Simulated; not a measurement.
def2 core potentials replace the inner electrons of Sn.

B3LYP has the VWN-RPA correlation part, as in Gaussian. 

Cartesian coordinates (Å):
```xyz
62

Sn     1.9249    -0.0587    -0.3678
Sn     0.2579     2.7616     0.0711
Sn    -3.0001     2.7886    -0.3900
Sn    -4.6481    -0.0286     0.0227
Sn    -3.0296    -2.8608    -0.4005
Sn     0.2288    -2.8651     0.0645
O      1.1967     1.2708     1.1704
O     -1.5264     2.8534     1.1497
O     -3.8324     1.5385     1.1275
O     -3.8502    -1.6082     1.1226
O     -1.5588    -2.9443     1.1383
O      1.1819    -1.3841     1.1636
Sn     0.5647    -0.0595     2.7278
Sn    -2.3852     1.6587     2.7206
Sn    -2.4027    -1.7493     2.7148
O     -1.4066    -0.0493     1.9079
O     -0.4844     1.5441     3.7295
O     -3.2743    -0.0416     3.7048
O     -0.4844    -1.6825     3.6943
O      1.0718     1.5239    -1.4543
O     -1.2221     2.8601    -1.4716
O     -3.9509     1.2996    -1.4972
O     -3.9644    -1.3575    -1.5020
O     -1.2512    -2.9451    -1.4809
O      1.0547    -1.6304    -1.4583
Sn    -0.3627     1.6584    -3.0405
Sn    -3.3262    -0.0294    -3.0734
Sn    -0.3791    -1.7471    -3.0446
O     -1.3673    -0.0400    -2.2354
O     -2.2613     1.5561    -4.0734
O     -2.2764    -1.6217    -4.0783
O      0.5809    -0.0473    -3.9789
H      1.1008     4.2421     0.2194
H     -3.8481     4.2657    -0.5334
H     -6.3528    -0.0194     0.1444
H     -3.8923    -4.3285    -0.5508
H      1.0591    -4.3529     0.2076
H      1.9742    -0.0647     3.7104
H     -3.1013     2.8951     3.6721
H     -3.1317    -2.9766     3.6681
H     -0.1138     2.1909     4.3601
H     -4.0233    -0.0372     4.3312
H     -0.1833    -2.2218     4.4502
H      0.3418     2.8897    -4.0082
H     -4.7483    -0.0208    -4.0352
H      0.3133    -2.9809    -4.0180
H     -2.6486     2.2377    -4.6560
H     -2.6711    -2.2994    -4.6605
H      0.9707    -0.0479    -4.8746
C      4.0822    -0.0870    -0.3672
C      4.6312    -0.2449     1.0535
C      6.1713    -0.2930     1.0873
C      6.8593     0.9967     0.6389
H      4.3626    -0.9265    -1.0359
H      4.3812     0.8622    -0.8545
H      4.2789     0.5976     1.6892
H      4.2268    -1.1730     1.5104
H      6.4724    -0.5329     2.1290
H      6.5205    -1.1490     0.4692
H      7.9579     0.9168     0.7522
H      6.6650     1.2340    -0.4274
H      6.5271     1.8650     1.2454
```
Charge +2, spin multiplicity 1.

Task: What is the computed vertical electron affinity (Delta-SCF), HOMO–LUMO gap and total energy (B3LYP-D3(BJ)/def2-SVP // PBE-D3(BJ)/def2-SVP)?

Result: 
The vertical electron affinity (Delta-SCF) is 6.49 eV, the HOMO–LUMO gap comes out as 5.03 eV and the total energy is -4244.2375 Ha.
